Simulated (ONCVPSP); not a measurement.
## PBE ONCV dataset for Fr (Z = 87), scalar-relativistic all-electron reference.

Fr, optimised norm-conserving Vanderbilt (ONCV), made with ONCVPSP 4.0.1 (PBE, scalar-relativistic). Core [Xe] 4f14 5d10, reference 6s2 6p6 (charge +1). Waves: 6s: rc 2.45 bohr, ncon 4, nbas 7, qcut 4.3 1/bohr, local; 6p: rc 2.65 bohr, ncon 4, nbas 9, qcut 4.5 1/bohr, 2 projectors, debl 3.7 Ha; d scattering state at 0.03 Ha: rc 2.82 bohr, ncon 3, nbas 6, qcut 3.4 1/bohr, 2 projectors, debl 1.5 Ha. Local part: the s channel. Core correction: Teter function fitted to the true core (icmod 2), fcfact 0.55.

In the d channel the program set the typed energies aside and used 0.050, 1.550 Ha.

Poles of the logarithmic derivatives, all-electron (AE) and pseudo (PS). s: poles at -0.9, 3.8 (AE) and -0.9, 2.3 (PS) Ha. p: poles at -0.1, 3.9 (AE) and -0.1, 3.8 (PS) Ha. d: poles at 0.9, 4.6 (AE) and 0.9, 4.2 (PS) Ha. Test radii: s 2.48, p 2.70, d 2.86 bohr.

- Cutoffs needed: 7.4 Ha and 9.4 Ha (the cutoffs (Ha) at which the residual kinetic energy of the hardest occupied pseudo-wave falls to 1 and 0.1 mHa per electron)
- Ghost test: no bound ghost flagged; no localised positive-energy state flagged
- Largest excitation error: +162 meV (all-electron minus pseudo) for 6s2 6p6 7s1, out of 4 test configurations
- rms error of d²Exc/dni dnj: 6.91 mHa without and 0.62 mHa with the model core

Timing: the ONCVPSP run behind this took 3.5 s of wall time on one thread (processor not recorded).
